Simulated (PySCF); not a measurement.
PySCF was given this input:
```python
from pyscf import gto, scf, solvent

mol = gto.Mole()
mol.atom = '''
    Cl   -1.70370372   -1.22468155    0.90502736
    B    -0.84489630   -0.08721974   -0.05878929
    Cl   -1.77666816    0.86539826   -1.14719741
    B     0.84489630    0.08721974    0.05878929
    Cl    1.91746002   -0.83609144   -0.91968689
    Cl    1.56291186    1.19537473    1.16185695
'''
mol.basis = '6-31g'
mol.verbose = 4
mol.build()

mf = scf.RHF(mol)
mf = mf.PCM()
mf.with_solvent.method = 'COSMO'
mf.with_solvent.eps = 4.7113
mf.kernel()
mf.analyze()
```

**Question.** Predict the dipole moment from HF/6-31G, COSMO(chloroform) (PySCF).

**Answer.** 0.00 D

**Question.** Predict the total energy from HF/6-31G, COSMO(chloroform).

**Answer.** -1887.3323 Eh

**Question.** Estimate the HOMO-LUMO gap that HF/6-31G, COSMO(chloroform) returns for this input.

**Answer.** 13.58 eV

**Question.** Estimate the HOMO energy that HF/6-31G, COSMO(chloroform) returns for this input.

**Answer.** -11.94 eV

**Question.** What is the computed number of basis functions (HF/6-31G, COSMO(chloroform))?

**Answer.** 70

**Question.** What is the computed nuclear repulsion energy (HF/6-31G, COSMO(chloroform))?

**Answer.** 427.0998 Eh
